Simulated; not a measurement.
Species: Bh4+. Configuration: [Rn] 5f14 6d3 (the NIST ground configuration).

Method: scalar-relativistic Kohn-Sham, PBE, spin-unpolarised, spherical densities, point nucleus; computed with a radial shooting solver on a logarithmic mesh with Libxc functionals.

Energy parts (hartree):
part                        energy
total                  -41565.8154
kinetic                 53652.1770
electron-nucleus      -109439.4241
Hartree                 14846.5449
exchange-correlation     -625.1132

Orbitals (lengths in bohr, moments of r in powers of bohr; <r^-3> diverges for s and p1/2):
orbital  occ.  eigenvalue (hartree)  <r^-3>      <r>
1s          2             -6278.160       -  0.01062
2s          2             -1251.235       -  0.04463
2p          6             -964.5986   93470  0.04412
3s          2             -331.7794       -   0.1161
3p          6             -254.8864   24120   0.1247
3d         10             -204.6664    2256   0.1146
4s          2             -93.18749       -   0.2482
4p          6             -68.31360    6853   0.2757
4d         10             -49.17777   600.3   0.2847
4f         14             -30.73164   140.3   0.2720
5s          2             -24.02402       -   0.4952
5p          6             -15.89221    1877   0.5697
5d         10              -9.09832   142.0   0.6490
5f         14              -2.87015   21.63   0.8263
6s          2              -5.15062       -    1.045
6p          6              -3.11909   333.8    1.308
6d          3              -1.55130   15.26    1.818

The highest occupied level is 6d at -42.213 eV. For comparison, the ionisation energy in NIST's Atomic Spectra Database is 49.0 eV (semi-empirical). In exact Kohn-Sham theory the highest level is minus the ionisation energy, but local and semilocal functionals leave it too shallow, through self-interaction and a potential that decays too fast; potentials with the right tail come closer. Summed over all electrons, <r^2> = 46.99 bohr^2, which gives a Langevin (diamagnetic) susceptibility term of -37.2 x 10^-6 cm^3/mol. The density falls to 0.001 e/bohr^3 at r = 3.41 bohr.

Beside tabulated values, note that spin-unpolarised runs miss the spin-polarisation part of the exchange energy of open shells, and scalar-relativistic runs lack spin-orbit coupling.

The run behind this took 0.2 s of wall time on one thread (processor not recorded).
